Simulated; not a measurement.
Fm XIX, configuration [Hg] 5f2 (the NIST ground configuration).

Calculated with a radial shooting solver on a logarithmic mesh with Libxc functionals: scalar-relativistic Kohn-Sham, LB94 model potential, spin-polarised, spherical densities, finite nucleus; open shells are filled with parallel spins first (spin-orbit coupling, left out, can overturn this in heavy ions); Fermi nuclear charge, rms radius 5.89 fm (estimated from 0.836 A^(1/3) + 0.57 fm).

Energy parts (eV):
kinetic: 1153458.74
electron-nucleus: -2394076.26
Hartree: 313823.07
(The LB94 potential has no energy functional, so no total or exchange-correlation energy is given.)

Orbitals (lengths in bohr, moments of r in powers of bohr; <r^-3> diverges for s and p1/2):
orbital,occ.,eigenvalue (eV),<r^-3>,<r^4>,<r>
1s up,1,-143386.7,-,1.232e-07,0.01198
1s down,1,-143386.7,-,1.232e-07,0.01198
2s up,1,-28055.10,-,0.00001612,0.05024
2s down,1,-28055.12,-,0.00001612,0.05024
2p up,3,-22634.39,68720,0.00001613,0.04803
2p down,3,-22634.41,68720,0.00001613,0.04803
3s up,1,-7573.527,-,0.0005666,0.1299
3s down,1,-7573.389,-,0.0005665,0.1299
3p up,3,-6097.619,17230,0.0007242,0.1361
3p down,3,-6097.435,17230,0.0007241,0.1361
3d up,5,-4976.607,1760,0.0005664,0.1244
3d down,5,-4976.487,1760,0.0005663,0.1244
4s up,1,-2310.399,-,0.01098,0.2791
4s down,1,-2310.032,-,0.01099,0.2791
4p up,3,-1830.642,4723,0.01590,0.3041
4p down,3,-1830.417,4721,0.01591,0.3042
4d up,5,-1403.740,448.9,0.01935,0.3137
4d down,5,-1403.548,448.6,0.01937,0.3138
4f up,7,-973.0373,104.5,0.01920,0.3023
4f down,7,-972.7475,104.4,0.01922,0.3024
5s up,1,-824.4254,-,0.1669,0.5577
5s down,1,-824.3304,-,0.1664,0.5573
5p up,3,-664.9108,1301,0.2692,0.6266
5p down,3,-664.5291,1306,0.2681,0.6260
5d up,5,-512.3440,110.3,0.4367,0.7011
5d down,5,-511.6982,110.8,0.4346,0.7002
5f up,2,-363.8100,20.07,0.8350,0.8114
5f down,0,-362.9195,20.21,0.8302,0.8099
6s up,1,-394.6095,-,1.919,1.041
6s down,1,-393.4159,-,1.919,1.041

The highest occupied level is 5f up at -363.81 eV. The spin density at the nucleus is -25.25 e/bohr^3 (1s 0.02, 2s 0.80, 3s -14.88, 4s 25.99, 5s -36.73, 6s -0.45). For comparison, the ionisation energy in NIST's Atomic Spectra Database is 377 eV (theoretical). In exact Kohn-Sham theory the highest level is minus the ionisation energy, but local and semilocal functionals leave it too shallow, through self-interaction and a potential that decays too fast; potentials with the right tail come closer. The density falls to 0.001 e/bohr^3 at r = 2.01 bohr. The electron density at the nucleus is 1.371e+07 e/bohr^3 (large components only). Spin moment in Bohr magnetons: 2.

Cost: the calculation behind this took 0.32 s of wall time on one thread (processor not recorded).
